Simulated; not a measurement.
Reactions of BBrH3NS, SMILES `NB(S)Br`.

Gas-phase electronic energies from the program, PBE0-D4/def2-TZVP geometries. CCSD(T)/CBS is the MP2 limit (def2-TZVPP, def2-QZVPP) plus CCSD(T) − MP2 in def2-TZVPP, frozen cores. This one scheme is used for every species, atoms too. No spin–orbit coupling; open shells (•) take unrestricted orbitals. Spin–orbit coupling would lower the free atoms: a little for B, S; clearly for Br. def2 core potentials past Kr. For Br, Ga, Ge, In outer-core shells are correlated without core-valence functions, so the limit isn't a true one: a few kJ/mol of doubt a bond, and 10 to 20 or more in all where bonds break to atoms. Scalar relativity is left out up to krypton. Each species was taken in one conformer, which may not be the lowest.

(1) Order these by ΔE at CCSD(T)/CBS, lowest first. (An estimate is asked.)
A. `NB(S)Br` + `[CH3][Ga]([OH])[OH]` → `CB(N)Br` + `[OH][Ga]([OH])[SH]`
B. `NB(S)Br` + `[CH3][AlH][Cl]` → `NB(S)Cl` + `[CH3][AlH][Br]`
C. `NB(S)Br` + NH₃ → `NB(N)Br` + H₂S
D. `NB(S)Br` + `C[CH2][GeH3]` → `NBS` + `C[CH]([GeH3])Br`
E. `NB(S)Br` → B• + Br• + 3 H• + N• + S•
F. `NB(S)Br` + `[NH2][In]([F])[Br]` → `NB(F)S` + `[NH2][In]([Br])[Br]`
G. `NB(S)Br` + `C[O][Al]([OH])[OH]` → `COB(S)Br` + `[NH2][Al]([OH])[OH]`
H. `NB(S)Br` + `O[SiH3]` → `NB(Br)O[SiH3]` + H₂S

Largest T1 diagnostic: 0.014, for `[OH][Ga]([OH])[SH]`.

Answers

(1) F (-128.0 kJ/mol), H (-64.2 kJ/mol), A (-38.1 kJ/mol), C (-29.9 kJ/mol), B (-3.4 kJ/mol), G (+26.7 kJ/mol), D (+118.4 kJ/mol), E (+2442.3 kJ/mol).

Wall times of runs on species here (3 to 11 atoms): PBE0-D4/def2-TZVPP single point (21 runs), 0.25 to 10 s each; PBE0-D4/def2-TZVP vibrational analysis (17 runs), 2.9 s to 7.3 min each. They ran on 2 to 4 threads of various AMD EPYC, Arm Neoverse and Intel Xeon processors (where recorded). Some hosts were shared with other jobs. The program was a development build.
